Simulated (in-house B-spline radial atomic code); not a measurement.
A calculation on Ra III (Ra2+): its settings, and results tabulated from the run. Level of theory: scalar-relativistic (X2C) BHandHLYP, spin-polarised, spherical fractional occupations, Fermi nucleus of rms radius 5.7211 fm; calculated with a radial B-spline atomic code at the basis-set limit.

Command:
```bash
python run_scf.py task.json out
```
Settings (nuclear radius in fm, mass in u):
```
Z                88
configuration    [Xe] 4f14 5d10 6s2 6p6
hamiltonian      x2c
method           bhandhlyp
spin_polarised   True
nucleus          fermi
rms_radius       5.7211
atomic_mass      226.02541
speed_of_light   137.035999084
```

Output (hartree, bohr):
```
 radial grid: 80 intervals, B-splines of order 8, outer radius 60 bohr

 iter        energy (Eh)    residual
    1      -24978.151151    1.18e+00
    2      -24980.417746    9.07e-02
    3      -24980.592005    3.28e-02
    4      -24980.611581    1.43e-02
    5      -24980.613920    3.18e-03
    6      -24980.614189    5.55e-04
    7      -24980.614195    2.83e-05
    8      -24980.614195    1.10e-05
    9      -24980.614195    4.11e-07

 total energy                    -24980.61419
 kinetic                           29930.3784
 electron-nucleus                 -63881.7056
 Hartree                            9417.8857
 exact exchange                     -220.3428
 exchange-correlation               -226.8298

 orbital      occ     eigenvalue          <r>       <r^2>       <1/r>       r_max
 1s up      1.000     -3826.6936    0.0136482 0.000267118     129.465    0.007731
 1s down    1.000     -3826.6936    0.0136482 0.000267118     129.465    0.007731
 2s up      1.000      -706.6362    0.0602089  0.00436611     30.7869     0.05143
 2s down    1.000      -706.6362    0.0602089  0.00436611     30.7869     0.05143
 2p up      3.000      -599.6701    0.0556221  0.00380678     23.3417     0.04283
 2p down    3.000      -599.6701    0.0556221  0.00380678     23.3417     0.04283
 3s up      1.000      -177.1367     0.157085   0.0283941     10.9366       0.146
 3s down    1.000      -177.1367     0.157085   0.0283941     10.9366       0.146
 3p up      3.000      -146.7203     0.159925   0.0297958     8.99399       0.147
 3p down    3.000      -146.7203     0.159925   0.0297958     8.99399       0.147
 3d up      5.000      -116.6104     0.146248   0.0250253     8.19256      0.1203
 3d down    5.000      -116.6104     0.146248   0.0250253     8.19256      0.1203
 4s up      1.000       -44.6092     0.343695    0.133442     4.57729      0.3265
 4s down    1.000       -44.6092     0.343695    0.133442     4.57729      0.3265
 4p up      3.000       -34.5146     0.366827    0.152984     3.88933      0.3454
 4p down    3.000       -34.5146     0.366827    0.152984     3.88933      0.3454
 4d up      5.000       -23.1466      0.38373    0.169665      3.4586      0.3506
 4d down    5.000       -23.1466      0.38373    0.169665      3.4586      0.3506
 5s up      1.000        -9.8969     0.735042     0.60386     1.94506      0.6913
 5s down    1.000        -9.8969     0.735042     0.60386     1.94506      0.6913
 5p up      3.000        -6.8113      0.82438    0.763007     1.64469      0.7638
 5p down    3.000        -6.8113      0.82438    0.763007     1.64469      0.7638
 4f up      7.000       -11.0585      0.38754    0.176895     3.08541      0.3086
 4f down    7.000       -11.0585      0.38754    0.176895     3.08541      0.3086
 5d up      5.000        -3.2242     0.996289     1.13042     1.32046      0.8817
 5d down    5.000        -3.2242     0.996289     1.13042     1.32046      0.8817
 6s up      1.000        -1.9058      1.68845     3.18753    0.782767        1.53
 6s down    1.000        -1.9058      1.68845     3.18753    0.782767        1.53
 6p up      3.000        -1.1587       2.0574      4.7557    0.623239       1.821
 6p down    3.000        -1.1587       2.0574      4.7557    0.623239       1.821
```


One-electron X2C: radii and densities carry no picture-change correction, so inner-shell <1/r> comes out high (for 1s by about 2 % at Z = 33, 5 % at 54, 10 % at 75, 30 % at 118) and <r> low.

Time and hardware: the run behind this took 0.45 s of wall time on one thread (processor not recorded).
